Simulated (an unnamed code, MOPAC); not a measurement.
Gas-phase reaction in SMILES: O[Si]([SiH3])([SiH3])[SiH3] [hydroxy(trisilyl)silane] -> [SiH2][Si]([SiH3])([SiH3])O + H atom (the H-Si bond breaks)

Wanted: bond dissociation energy (enthalpy at 298 K), in kcal/mol. Conventions: no spin-orbit coupling; valence correlation only; dispersion terms only where a functional's name holds one; non-relativistic; UHF or UKS for open shells. Basis-set limits of correlation are two-point, X^-3; Hartree-Fock from the larger set. Ab initio and DFT rows: single points at B3LYP-D3(BJ) geometries (unnamed code), with unscaled harmonic terms from B3LYP/6-31G* (unnamed code) at its own minima. Semi-empirical rows: MOPAC heats of formation at their own minima for 298 K.

```csv
species,coefficient,"E at B3LYP/STO-3G (unnamed code), Eh","E at PBE0/def2-TZVPD (unnamed code), Eh","H(298 K) - E, kcal/mol","heat of formation at AM1 (MOPAC), kcal/mol"
O[Si]([SiH3])([SiH3])[SiH3],-1,-1224.76810,-1238.73230,64.35,-30.77
O[Si]([SiH2])([SiH3])[SiH3],+1,-1224.09738,-1238.09177,58.34,-12.81
H atom,+1,-0.46753,-0.50104,1.48,52.10
```

Coupled cluster (unnamed code) is a level with limits of its own, used here on species with T1 under 0.025 (0.045 for open shells) and stable references: CCSD(T)/CBS(cc-pV(T+d)Z,cc-pV(Q+d)Z). Value to compare with, CCSD(T)/CBS(cc-pV(T+d)Z,cc-pV(Q+d)Z) (unnamed code): 88.0 kcal/mol. 1 Eh = 627.5095 kcal/mol.

### Question
Compute it at each level from the table, and compare with CCSD(T)/CBS(cc-pV(T+d)Z,cc-pV(Q+d)Z) (unnamed code).

### Answer

- B3LYP/STO-3G: the sum of coefficient times E is 0.20319 Eh, or 127.50 kcal/mol; the thermal terms add -4.53. Result: 123.0 kcal/mol. Its difference against CCSD(T)/CBS(cc-pV(T+d)Z,cc-pV(Q+d)Z) (unnamed code) is 35.0 kcal/mol.
- PBE0/def2-TZVPD: the sum of coefficient times E is 0.13949 Eh, or 87.53 kcal/mol; the thermal terms add -4.53. Result: 83.0 kcal/mol. Its difference against CCSD(T)/CBS(cc-pV(T+d)Z,cc-pV(Q+d)Z) (unnamed code) is -5.0 kcal/mol.
- AM1: the sum of coefficient times heat of formation is 70.06 kcal/mol; it needs no thermal term. Its difference against CCSD(T)/CBS(cc-pV(T+d)Z,cc-pV(Q+d)Z) (unnamed code) is -17.9 kcal/mol.
